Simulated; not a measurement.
A geometry optimisation was started from the structure below. Be3O3, start arrangement: trigonal prism, atoms in the order Be-O-Be-O-Be-O.

```xyz
6

Be     0.9239     0.0000     0.8001
O      0.9239     0.0000    -0.8001
Be    -0.4619     0.8001     0.8001
O     -0.4619     0.8001    -0.8001
Be    -0.4619    -0.8001     0.8001
O     -0.4619    -0.8001    -0.8001
```
Charge 0, spin multiplicity 1.

**Question.** What does the optimisation end at, by PBE0-D3(BJ)/def2-TZVP, restricted as run?

**Answer.** After 25 energy evaluations the energy has fallen by 542.9 kcal/mol and the atoms rearrange to a network that is planar, 9 bonds (3 Be with 4 neighbours, 3 O with 2 neighbours). Against the start: Newly counted as bonds: Be1–O4 (2.26 → 1.45 Å), O2–Be5 (2.26 → 1.45 Å), Be3–O6 (2.26 → 1.45 Å). The end point (D3h): minimum.

Final geometry:
```xyz
6

Be     0.6409     0.7242    -0.8053
O      0.3859    -0.5585    -1.4369
Be    -0.3055     0.4423     1.1379
O      0.4235     1.4731     0.4199
Be    -0.3353    -1.1665    -0.3325
O     -0.8092    -0.9146     1.0170
```

The multiplicity was held at 1; other spin states were not compared, and one may lie lower. Bonds are judged by distance (1.2 times the sum of covalent radii, 1.32 for bridging hydrogen, 1.5 where pieces are held stiffly; atoms across a flat four-ring of two O, N, S or halogen bridges, and doubly bridged s-block atoms, are not joined).
